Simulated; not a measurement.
Ag20+, configuration [Ar] 3d9 (the NIST ground configuration). Method: scalar-relativistic Kohn-Sham, PBEsol, spin-polarised, spherical densities, finite nucleus; open shells are filled with parallel spins first (spin-orbit coupling, left out, can overturn this in heavy ions); Fermi nuclear charge, rms radius 4.5454 fm; computed with a radial shooting solver on a logarithmic mesh with Libxc functionals.

Local quantities along the radius. ELF = 1/(1 + alpha^2) is the electron localisation function; alpha = (tau - tau_W)/tau_unif compares the Pauli kinetic energy density with that of the uniform gas (summed over spins). tau is taken from the large components.

r (bohr)    ELF    alpha
0.00134   1.000  0.02233
0.001676  0.999  0.02256
0.002081  0.999  0.02316
0.002603  0.999  0.02427
0.003256  0.999  0.02604
0.004074  0.999  0.02870
0.005097  0.999  0.03266
0.006326  0.999  0.03836
0.007914  0.998  0.04740
0.009901  0.996  0.06188
0.01239   0.993  0.08631
0.0155    0.983   0.1301
0.01939   0.956   0.2139
0.02406   0.878   0.3735
0.0301    0.676   0.6928
0.03766   0.417    1.182
0.04712   0.312    1.485
0.05895   0.407    1.206
0.07316   0.616   0.7889
0.09153   0.754   0.5713
0.1145    0.734   0.6026
0.1433    0.513   0.9735
0.1792    0.301    1.524
0.2224    0.398    1.229
0.2783    0.670   0.7014
0.3482    0.788   0.5190
0.4356    0.760   0.5617
0.5449    0.566   0.8751
0.6763    0.214    1.919
0.8461    0.023    6.528
1.059     0.001    35.96

On this mesh the ELF has minima near r = 0.047, 0.18 bohr, which separate the shells, and maxima near 0.10 (0.77), 0.39 (0.79).

Run time: the calculation behind this took 0.12 s on one thread (processor not recorded).
